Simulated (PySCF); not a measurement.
Gas-phase reaction: 2 CHF3 ⇌ CH2FCF3 + 2 F

Computed with PySCF (xtb for GFN2) and rigid-rotor harmonic-oscillator thermochemistry at 1 bar. † marks an energy on the PBE0/def2-TZVP geometry and frequencies; other levels use their own. MP2 and CCSD(T) freeze the core. Open shells (unrestricted): F (multiplicity 2); the rest are closed-shell singlets. GFN2 has no spin-polarisation term. Spin-orbit splitting is ignored; it lowers the true energy and changes the entropy of F. B3LYP is the form with VWN-RPA correlation. MP2 isn't extrapolated to the basis-set limit. CCSD(T) isn't extrapolated to the basis-set limit.

```tsv
level	ΔH°(298 K), kJ
B3LYP/def2-TZVP†	639
BLYP/def2-TZVP†	663
CCSD(T)/def2-SVP†	605
GFN2-xTB	587
HF/def2-TZVP†	[?]
M06-2X/def2-TZVP†	649
MP2/def2-TZVPP†	[?]
PBE/def2-SVP	[?]
PBE0/def2-QZVP†	639
LDA/def2-TZVP†	[?]
ωB97X-V/def2-TZVP†	643
```

Problem. Fill in the missing entries.

Solution. 
- HF/def2-TZVP†, ΔH°(298 K), kJ: 403
- MP2/def2-TZVPP†, ΔH°(298 K), kJ: 677
- PBE/def2-SVP, ΔH°(298 K), kJ: 708
- LDA/def2-TZVP†, ΔH°(298 K), kJ: 820
